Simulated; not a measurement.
GaH$_{9}$O$_{3}$Si$_{3}$, SMILES `[SiH3][O][Ga]([O][SiH3])[O][SiH3]`. The species carries charge 0 and has multiplicity 1.

Cartesian coordinates in Å:
```
Si -3.053 -0.522 -0.657
O -1.464 -0.864 -0.444
Ga 0.001 0.001 -0.002
O -0.066 1.724 0.343
Si 0.978 2.909 0.780
O 1.532 -0.856 0.095
Si 2.074 -2.387 -0.122
H -3.748 -1.782 -1.022
H -3.649 0.024 0.592
H -3.238 0.475 -1.746
H 1.617 2.596 2.087
H 0.211 4.174 0.899
H 2.047 3.076 -0.242
H 1.812 -2.849 -1.512
H 3.537 -2.395 0.129
H 1.408 -3.324 0.822
```

Problem. List the harmonic frequencies (cm⁻¹, unscaled) at PBE0-D4/def2-TZVP. (Estimate.)

Solution. Computed: 32, 33, 34, 38, 40, 40, 72, 73, 100, 202, 202, 202, 462, 556, 556, 725, 725, 728, 729, 735, 735, 954, 954, 954, 955, 956, 956, 970, 970, 995, 1027, 1027, 1059, 2214, 2214, 2215, 2215, 2215, 2216, 2235, 2235, 2236.

Problem. Is this a minimum?

Solution. Yes, all 42 modes are real.

Problem. Give the ideal-gas thermochemistry at 298.15 K and 1 bar (rigid rotor, harmonic oscillator; point group C3h, symmetry number 3).

Solution. Zero-point energy 232.0 kJ/mol; H(298) − E = 270.5 kJ/mol; entropy 528.9 J/(mol·K), of which translation 175.6, rotation 121.3, vibration 231.9; G(298) − E = 112.8 kJ/mol. Modes under 100 cm⁻¹ are hindered rotations or soft bends, so the harmonic entropy is rough.

Problem. Rotational constants (cm⁻¹)?

Solution. 0.0296, 0.02957, 0.01502.

Wall times of runs on this molecule (16 atoms): PBE0-D4/def2-TZVP relaxation, 78 s; PBE0-D4/def2-TZVP vibrational analysis, 4.2 min. They ran on one NVIDIA H100 GPU, with 2 threads of AMD EPYC 7R13. The hosts and some GPUs were shared, and the program was a development build.
